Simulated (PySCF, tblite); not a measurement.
Isomers of C7H8O2P2, one GFN2-xTB conformer each. Single-point energies are computed at PBE0/pcSseg-1 (PySCF, gas phase, no added dispersion term), electronic only.

**Question.** Rank them by PBE0/pcSseg-1 energy, lowest first (kcal/mol).
A. `[CH3:1][O:2][C:3](=[O:4])[c:5]1[cH:6][p:7][c:8]([CH3:9])[p:10][cH:11]1` with C1–O2–C3–O4 0°, O2–C3–C5–C6 3°
B. `[CH3:1][O:2][C:3](=[O:4])[c:5]1[p:6][cH:7][cH:8][c:9]([CH3:10])[p:11]1` with C1–O2–C3–O4 1°, O2–C3–C5–P6 179°
C. `[CH3:1][O:2][C:3](=[O:4])[c:5]1[cH:6][p:7][cH:8][p:9][c:10]1[CH3:11]` with C1–O2–C3–O4 0°, O2–C3–C5–C6 57°

**Answer.** A (0.0), B (2.3), C (4.0).

Neighbours under 2.5 kcal/mol apart (COC(=O)c1cpc(C)pc1 and COC(=O)c1pccc(C)p1; COC(=O)c1pccc(C)p1 and COC(=O)c1cpcpc1C) can change places with a better method, another conformer or zero-point energy. GFN2-xTB itself gives, in the same order: 6.9, 0.0, 7.3. GFN2-xTB puts COC(=O)c1pccc(C)p1 lowest instead; measured from each level's own lowest isomer, the values differ by up to 6.9 kcal/mol (COC(=O)c1cpc(C)pc1: 6.9 against 0.0).

**Question.** Which frontier levels, dipoles and rotational constants go with these structures?

**Answer.** 
```tsv
SMILES	HOMO (eV, PBE0/pcSseg-1)	LUMO (eV)	dipole (D)	A, B, C (MHz)
COC(=O)c1cpc(C)pc1	-7.45	-2.26	1.76	1961, 474.4, 383.9
COC(=O)c1pccc(C)p1	-7.18	-2.47	3.13	1453, 633.1, 443.5
COC(=O)c1cpcpc1C	-7.23	-2.10	2.17	1411, 595.9, 447.1
```

**Question.** What happens when harmonic zero-point energies from GFN2-xTB frequencies are added?

**Answer.** 
```tsv
SMILES	ZPE (kcal/mol)	electronic (kcal/mol)	with ZPE (kcal/mol)
COC(=O)c1cpc(C)pc1	83.8	0.0	0.0
COC(=O)c1pccc(C)p1	84.0	2.3	2.6
COC(=O)c1cpcpc1C	83.9	4.0	4.1
```

The zero-point energies span 0.2 kcal/mol. The order is unchanged.

Wall time of the runs with 19 atoms in the input: PBE0/pcSseg-1 NMR shielding in PySCF (3 runs), 48 to 67 s each. They ran on one thread of Arm Neoverse V1 or Arm Neoverse V2. The hosts were shared with other jobs.
